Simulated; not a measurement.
Gas-phase electronic energies from the program, PBE0-D4/def2-TZVP geometries. CCSD(T)/CBS is the MP2 limit (def2-TZVPP, def2-QZVPP) plus CCSD(T) − MP2 in def2-TZVPP, frozen cores. This one scheme is used for every species. DFT in def2-TZVPP. HSE06 is defined as in plane-wave codes. For Ga outer-core shells are correlated without core-valence functions, which leaves a few kJ/mol of doubt a bond. Scalar relativity is left out up to krypton. Each species was taken in one conformer, which may not be the lowest.

Reaction (formal hydrolysis of a Ga–S bond): `C[S][GaH][Cl]` + H₂O → `[OH][GaH][Cl]` + CH₃SH

```json
{"level": "BLYP-D4", "ΔE (kcal/mol)": "6.7", "difference from CCSD(T)/CBS": "-1.1"}
{"level": "BHLYP-D4", "ΔE (kcal/mol)": "7.3", "difference from CCSD(T)/CBS": "-0.5"}
{"level": "PBE", "ΔE (kcal/mol)": "6.8", "difference from CCSD(T)/CBS": "-1.0"}
{"level": "BLYP", "ΔE (kcal/mol)": "4.0", "difference from CCSD(T)/CBS": "-3.8"}
{"level": "HSE06", "ΔE (kcal/mol)": "7.4", "difference from CCSD(T)/CBS": "-0.4"}
{"level": "HF/def2-SVP", "ΔE (kcal/mol)": "3.8", "difference from CCSD(T)/CBS": "-4.0"}
{"level": "CCSD/def2-SVP", "ΔE (kcal/mol)": "3.7", "difference from CCSD(T)/CBS": "-4.1"}
{"level": "MP2/def2-QZVPP", "ΔE (kcal/mol)": "7.6", "difference from CCSD(T)/CBS": "-0.2"}
{"level": "HF/CBS(def2)", "ΔE (kcal/mol)": "3.2", "difference from CCSD(T)/CBS": "-4.6"}
{"level": "MP2/CBS(def2)", "ΔE (kcal/mol)": "8.4", "difference from CCSD(T)/CBS": "0.6"}
{"level": "CCSD(T)/CBS", "ΔE (kcal/mol)": "7.8", "difference from CCSD(T)/CBS": "0"}
```

Largest T1 diagnostic among the species: 0.013.

At CCSD(T), def2-SVP lies −3.7 kcal/mol from the extrapolated value and def2-TZVPP −1.7 kcal/mol. In def2-TZVPP, CCSD(T) changes the Hartree–Fock value by +2.4 kcal/mol (the triples alone add +0.6 kcal/mol) and MP2 changes it by +3.0 kcal/mol. The D4 term adds +2.3 kcal/mol with B3LYP and +1.3 kcal/mol with PBE0; it sums over pairs of atoms, weighted by their polarisabilities, and B3LYP, whose exchange is more repulsive, gets the larger term.

B3LYP here is the variant with VWN-RPA as its local correlation; programs differ in this.

CCSD(T)/CBS has its own doubt, a few kJ/mol and more with outer-core shells, so smaller differences from it don't rank the levels.

Wall times of runs on species here (3 to 8 atoms): BLYP-D4/def2-TZVPP single point (4 runs), 0.2 to 2.1 s each; PBE0-D4/def2-TZVPP single point (4 runs), 0.2 to 3.2 s each; BHLYP-D4/def2-TZVPP single point (4 runs), 0.25 to 3.6 s each; CCSD(T)/def2-QZVPP single point (2 runs), 1.4 to 14 s each; CCSD(T)/def2-TZVPP single point (4 runs), 0.3 s to 1.7 min each; PBE0-D4/def2-TZVP vibrational analysis (4 runs), 0.8 s to 2.1 min each. They ran on 2 to 4 threads of Intel Xeon 6975P-C (where recorded). Some hosts were shared with other jobs. The program was a development build.
